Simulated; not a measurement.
Input:

Input:
```yaml
crystal:
  periodic: [false, false, false]
  atoms:
    - {symbol: Al, position_ang: [-0.00000000, -0.00000000, -0.53575021]}
    - {symbol: O, position_ang: [-0.00000000, -0.00000000, -2.24291911]}
    - {symbol: Cl, position_ang: [0.00000000, 0.00000000, 1.46518269]}
basis:
  gaussian:
    orbitals: STO-3G
total_charge: 1
magnetization: {spin_polarized: true, initial_magnetization: 1}
correlation: {method: ccsd_t, electrons: outside_noble_gas}
```

Q: Predict the final energy.

A: -767.37560 Eh (CCSD(T)/STO-3G). The basis has 23 functions.
